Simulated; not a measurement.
Isoelectronic series with 67 electrons, all held in the configuration [Xe] 4f11 6s2, which need not be the ground one along the series. All-electron calculation, Dirac Kohn-Sham, PBE, spin-unpolarised, spherical densities, point nucleus; open shells are shared between the two j in proportion to 2j + 1. Program: a radial shooting solver on a logarithmic mesh with Libxc functionals. Total energies (hartree) and mean radii <r> (bohr):

[
 {"ion": "Ho", "E (hartree)": "-12628.4588", "4f7/2": "0.8677", "4f5/2": "0.8440", "6s1/2": "4.066", "5p3/2": "1.557"},
 {"ion": "Tm2+", "E (hartree)": "-13580.7735", "4f7/2": "0.7207", "4f5/2": "0.7101", "6s1/2": "2.968", "5p3/2": "1.407"},
 {"ion": "Lu4+", "E (hartree)": "-14575.5017", "4f7/2": "0.6388", "4f5/2": "0.6309", "6s1/2": "2.459", "5p3/2": "1.279"},
 {"ion": "Ta6+", "E (hartree)": "-15613.1778", "4f7/2": "0.5803", "4f5/2": "0.5736", "6s1/2": "2.137", "5p3/2": "1.174"},
 {"ion": "Re8+", "E (hartree)": "-16694.5034", "4f7/2": "0.5347", "4f5/2": "0.5287", "6s1/2": "1.906", "5p3/2": "1.087"},
 {"ion": "Ir10+", "E (hartree)": "-17820.2952", "4f7/2": "0.4975", "4f5/2": "0.4920", "6s1/2": "1.728", "5p3/2": "1.014"},
 {"ion": "Au12+", "E (hartree)": "-18991.4727", "4f7/2": "0.4663", "4f5/2": "0.4610", "6s1/2": "1.586", "5p3/2": "0.9505"},
 {"ion": "Tl14+", "E (hartree)": "-20209.0566", "4f7/2": "0.4395", "4f5/2": "0.4344", "6s1/2": "1.467", "5p3/2": "0.8955"},
 {"ion": "Bi16+", "E (hartree)": "-21474.1741", "4f7/2": "0.4161", "4f5/2": "0.4112", "6s1/2": "1.367", "5p3/2": "0.8470"},
 {"ion": "At18+", "E (hartree)": "-22788.0663", "4f7/2": "0.3954", "4f5/2": "0.3906", "6s1/2": "1.281", "5p3/2": "0.8039"},
 {"ion": "Fr20+", "E (hartree)": "-24152.1003", "4f7/2": "0.3770", "4f5/2": "0.3723", "6s1/2": "1.205", "5p3/2": "0.7653"},
 {"ion": "Ac22+", "E (hartree)": "-25567.7837", "4f7/2": "0.3603", "4f5/2": "0.3557", "6s1/2": "1.139", "5p3/2": "0.7304"},
 {"ion": "Pa24+", "E (hartree)": "-27036.7824", "4f7/2": "0.3453", "4f5/2": "0.3407", "6s1/2": "1.079", "5p3/2": "0.6986"},
 {"ion": "Np26+", "E (hartree)": "-28560.9429", "4f7/2": "0.3316", "4f5/2": "0.3270", "6s1/2": "1.025", "5p3/2": "0.6697"},
 {"ion": "Am28+", "E (hartree)": "-30142.3189", "4f7/2": "0.3190", "4f5/2": "0.3144", "6s1/2": "0.9762", "5p3/2": "0.6431"},
 {"ion": "Bk30+", "E (hartree)": "-31783.2045", "4f7/2": "0.3074", "4f5/2": "0.3029", "6s1/2": "0.9315", "5p3/2": "0.6185"}
]

4f7/2 drops below 6s1/2 between Ho and Tm2+. 4f7/2 drops below 5p3/2 between Lu4+ and Ta6+. 4f5/2 drops below 6s1/2 between Ho and Tm2+. 4f5/2 drops below 5p3/2 between Lu4+ and Ta6+.

Timing: 16 timed runs behind this took 0.21 to 0.26 s of wall time each (median 0.23 s), on one thread (processor not recorded).
